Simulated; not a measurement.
Problem. Coulomb parameter of the 5d shell of the mercury ion Hg2+ in the model configuration [Xe] 4f14 5d9 6p1, as a second difference U = [E(n + 0.5) + E(n - 0.5) - 2 E(n)] / (0.5)^2 with all orbitals relaxed. "Bare": the charge of the atom changes with n. "Screened": the 6p shell takes up the change at fixed total charge, which measures U(5d,5d) + U(6p,6p) - 2 U(5d,6p). All-electron calculation, Dirac Kohn-Sham, LDA (Slater exchange, Perdew-Wang correlation), spin-unpolarised, spherical densities, finite nucleus; open shells are shared between the two j in proportion to 2j + 1; Fermi nuclear charge, rms radius 5.4648 fm. Program: a radial shooting solver on a logarithmic mesh with Libxc functionals. Estimate both.

Solution. U(bare) = 13.233 eV, U(screened by 6p) = 2.557 eV.

Run times: 5 timed runs behind this took 0.23 s of wall time each, on one thread (processor not recorded).
